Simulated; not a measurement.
Values are calculated unless marked as measured or tabulated.
All-electron atom: neutral moscovium in [Rn] 5f14 6d9 7s2 7p4 (a chosen configuration; the ground configuration is not known).

Level of theory: Dirac Kohn-Sham, LDA (Slater exchange, Perdew-Wang correlation), spin-unpolarised, spherical densities, finite nucleus; open shells are shared between the two j in proportion to 2j + 1; Fermi nuclear charge, rms radius 6.1 fm (estimated from 0.836 A^(1/3) + 0.57 fm) (a radial shooting solver on a logarithmic mesh with Libxc functionals).

Energy parts (eV):
| part | energy |
|---|---|
| total | -1386539.25 |
| kinetic | 2042991.63 |
| electron-nucleus | -3898632.20 |
| Hartree | 488634.61 |
| exchange-correlation | -19533.29 |

Orbitals (lengths in bohr, moments of r in powers of bohr):
| orbital | occ. | eigenvalue (eV) | <r^4> |
|---|---|---|---|
| 1s1/2 | 2 | -205750.4 | 5.261e-08 |
| 2s1/2 | 2 | -42374.49 | 6.167e-06 |
| 2p1/2 | 2 | -41443.80 | 3.125e-06 |
| 2p3/2 | 4 | -28809.85 | 0.00001039 |
| 3s1/2 | 2 | -11432.01 | 0.0002243 |
| 3p1/2 | 2 | -10944.41 | 0.0001780 |
| 3p3/2 | 4 | -7875.618 | 0.0004218 |
| 3d3/2 | 4 | -7078.487 | 0.0002519 |
| 3d5/2 | 6 | -6572.753 | 0.0003114 |
| 4s1/2 | 2 | -3315.137 | 0.004201 |
| 4p1/2 | 2 | -3069.139 | 0.003989 |
| 4p3/2 | 4 | -2186.793 | 0.008340 |
| 4d3/2 | 4 | -1796.895 | 0.007808 |
| 4d5/2 | 6 | -1658.816 | 0.009271 |
| 4f5/2 | 6 | -1147.827 | 0.007409 |
| 4f7/2 | 8 | -1106.825 | 0.008022 |
| 5s1/2 | 2 | -890.0780 | 0.05945 |
| 5p1/2 | 2 | -777.2566 | 0.06380 |
| 5p3/2 | 4 | -518.4970 | 0.1317 |
| 5d3/2 | 4 | -352.4531 | 0.1695 |
| 5d5/2 | 6 | -316.5775 | 0.2027 |
| 5f5/2 | 6 | -118.8648 | 0.3872 |
| 5f7/2 | 8 | -110.9033 | 0.4259 |
| 6s1/2 | 2 | -178.8898 | 0.9589 |
| 6p1/2 | 2 | -136.2764 | 1.224 |
| 6p3/2 | 4 | -78.1988 | 2.927 |
| 6d3/2 | 3.6 | -27.7529 | 7.760 |
| 6d5/2 | 5.4 | -22.5778 | 10.32 |
| 7s1/2 | 2 | -20.3259 | 31.16 |
| 7p1/2 | 1.33333 | -10.2808 | 68.52 |
| 7p3/2 | 2.66667 | -4.2572 | 288.6 |

The highest occupied level is 7p3/2 at -4.257 eV. The electron density at the nucleus is 4.588e+07 e/bohr^3. Summed over all electrons, <r^2> = 99.01 bohr^2, which gives a Langevin (diamagnetic) susceptibility term of -78.4 x 10^-6 cm^3/mol. The density falls to 0.001 e/bohr^3 at r = 4.97 bohr.

Cost: the run behind this took 0.23 s of wall time on one thread (processor not recorded).
